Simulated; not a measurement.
Effect of the nuclear size on neutral moscovium, [Rn] 5f14 6d10 7s2 7p3. Calculated with a radial shooting solver on a logarithmic mesh with Libxc functionals: Dirac Kohn-Sham, LDA (Slater exchange, Perdew-Wang correlation), spin-unpolarised, spherical densities, finite nucleus; open shells are shared between the two j in proportion to 2j + 1; Fermi nuclear charge, rms radius 6.1 fm. The rms radius is varied about that value; shifts are against it.

rms radius (fm)  total energy shift (eV)  density at nucleus (e/bohr^3)  1s1/2 shift (meV)  2s1/2 shift (meV)  6s1/2 shift (meV)  6p1/2 shift (meV)  7s1/2 shift (meV)  7p1/2 shift (meV)  7p3/2 shift (meV)
5.1759                             -1050                      5.407e+07            -367000             -81400               -441              -70.7              -62.7              -4.71               2.96
5.713                               -442                        4.9e+07            -155000             -34300               -186              -29.9              -26.4              -1.99               1.25
6.1036                                 0                      4.587e+07              0.000              0.000              0.000              0.000              0.000              0.000              0.000
6.5858                               547                      4.252e+07             191000              42300                229               37.1               32.5               2.48              -1.55
7.1351                              1170                      3.925e+07             409000              90400                489               79.6               69.4               5.32              -3.32

Slopes of the eigenvalues against <r^2> in GHz/fm^2, as finite differences over the two radii next to the reference (eigenvalue slopes, not the field-shift constants of lines): 1s1/2 7790000, 2s1/2 1720000, 6s1/2 9330, 6p1/2 1510, 7s1/2 1330, 7p1/2 101, 7p3/2 -63.1.

Time and hardware: 5 timed runs behind this took 0.26 s of wall time each, on one thread (processor not recorded).
